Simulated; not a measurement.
Results of a calculation; reference values are marked as such.
All-electron atom: Rn60+ in [Ar] 3d8. Code: a radial shooting solver on a logarithmic mesh with Libxc functionals. Model: scalar-relativistic Kohn-Sham, LDA (Slater exchange, VWN5 correlation), spin-polarised, spherical densities, finite nucleus; open shells are filled with parallel spins first (spin-orbit coupling, left out, can overturn this in heavy ions); Fermi nuclear charge, rms radius 5.6915 fm.

Radial electron density D(r) = 4 pi r^2 rho(r):

```
   r/bohr * D(r) (the largest magnitude, 158, reaches the edge; | marks zero)
0.0005831 | *
0.0006522 |  *
0.0007237 |  *
0.0008095 |   *
0.0008982 |    *
 0.001005 |    *
 0.001115 |     *
 0.001247 |      *
 0.001384 |       *
 0.001547 |         *
 0.001717 |          *
 0.001921 |            *
 0.002131 |             *
 0.002384 |               *
 0.002645 |                 *
 0.002958 |                    *
 0.003283 |                      *
 0.003672 |                         *
 0.004074 |                           *
 0.004557 |                              *
 0.005056 |                                *
 0.005656 |                                   *
 0.006275 |                                     *
 0.007019 |                                       *
 0.007788 |                                        *
 0.008711 |                                         *
 0.009666 |                                         *
  0.01081 |                                         *
    0.012 |                                        *
  0.01342 |                                       *
  0.01489 |                                      *
  0.01665 |                                     *
  0.01848 |                                    *
  0.02067 |                                    *
  0.02293 |                                     *
  0.02565 |                                       *
  0.02846 |                                          *
  0.03184 |                                              *
  0.03533 |                                                 *
  0.03951 |                                                    *
  0.04384 |                                                      *
  0.04904 |                                                      *
  0.05441 |                                                    *
  0.06086 |                                                *
  0.06753 |                                           *
  0.07554 |                                       *
  0.08382 |                                     *
  0.09375 |                                     *
    0.104 |                                      *
   0.1164 |                                         *
   0.1291 |                                          *
   0.1444 |                                         *
   0.1602 |                                     *
   0.1792 |                              *
   0.1989 |                      *
   0.2224 |              *
   0.2468 |        *
   0.2761 |    *
   0.3063 | *
   0.3426 |*
   0.3802 *
   0.4252 *
   0.4718 *
   0.5278 *
```

D(r) has 3 maxima, at r = 0.00974, 0.0460, 0.132 bohr, and minima at 0.0195, 0.0901 bohr, inside which lie 1.88, 11.17 electrons.

Timing: the calculation behind this took 0.13 s of wall time on one thread (processor not recorded).
